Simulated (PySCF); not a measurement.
A GIAO shielding run with PySCF 2.14.0 with density-fitted response routines (density fitting, non-relativistic, gas phase) on SMILES C1=C[SiH2]O/C(=C/C#N)C1, C6H7NOSi:

```
$ OMP_NUM_THREADS=1 python probes_run.py task.json out

{"job": {"kind": "nmr", "xc": "PBE0", "basis": "pcSseg-1"}, "charge": 0, "multiplicity": 1}
N      3.926048    -0.591683     0.434079
C      2.983988     0.054055     0.559815
C      1.849326     0.855566     0.725712
C      0.659782     0.567654     0.167846
C      0.442842    -0.644649    -0.696384
C     -0.798006    -1.411759    -0.331275
C     -1.948955    -0.818371    -0.032162
Si    -1.956078     1.056224     0.039057
O     -0.373940     1.386984     0.370502
H      1.969476     1.741163     1.333381
H      0.339112    -0.292885    -1.730513
H      1.323958    -1.284981    -0.646807
H     -0.696860    -2.489615    -0.343387
H     -2.810510    -1.419551     0.215411
H     -2.277368     1.656577    -1.256201
H     -2.640413     1.644215     1.179515
```

Hardware: 1 thread of an Arm Neoverse N1, shared host. The job also computes population analyses, field gradients, ring-centre shieldings.

Task: How large is the calculation?

Result: 72 electrons, 195 basis functions and 1026 auxiliary functions.

Task: How long does it take, and how much memory does it need?

Result: 57 s of wall time, with 14 SCF cycles and 5 response iterations; peak memory 0.85 GiB. Times on a shared host scatter by some tens of per cent.
